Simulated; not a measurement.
Effect of the nuclear size on the actinium ion Ac64+, [Ar] 3d7. Method: Dirac Kohn-Sham, LDA (Slater exchange, Perdew-Wang correlation), spin-unpolarised, spherical densities, finite nucleus; open shells fill j = l - 1/2 first; Fermi nuclear charge, rms radius 5.6697 fm; computed with a radial shooting solver on a logarithmic mesh with Libxc functionals. The rms radius is varied about that value; shifts are against it.

| rms radius (fm) | total energy shift (eV) | density at nucleus (e/bohr^3) | 1s1/2 shift (meV) | 2s1/2 shift (meV) | 3s1/2 shift (meV) | 3p1/2 shift (meV) | 3d5/2 shift (meV) | 4s1/2 (empty) shift (meV) | 4p1/2 (empty) shift (meV) |
|---|---|---|---|---|---|---|---|---|---|
| 4.7285 | -81.1 | 5.263e+06 | -32000 | -5270 | -1330 | -95.3 | 37.0 | -487 | -38.8 |
| 5.2445 | -37.5 | 4.985e+06 | -14800 | -2440 | -614 | -44.2 | 17.1 | -225 | -18.0 |
| 5.6697 | 0 | 4.786e+06 | 0.000 | 0.000 | 0.000 | 0.000 | 0.000 | 0.000 | 0.000 |
| 6.197 | 48.4 | 4.568e+06 | 19100 | 3150 | 793 | 57.2 | -22.1 | 291 | 23.3 |
| 6.8547 | 112 | 4.332e+06 | 44100 | 7250 | 1830 | 132 | -50.9 | 670 | 53.8 |

Slopes of the eigenvalues against <r^2> in GHz/fm^2, as finite differences over the two radii next to the reference (eigenvalue slopes, not the field-shift constants of lines): 1s1/2 753000, 2s1/2 124000, 3s1/2 31200, 3p1/2 2250, 3d5/2 -870, 4s1/2 (empty) 11500, 4p1/2 (empty) 915.

Time and hardware: 5 timed runs behind this needed 0.07 to 0.09 s of wall time each (median 0.07 s), on one thread (processor not recorded).
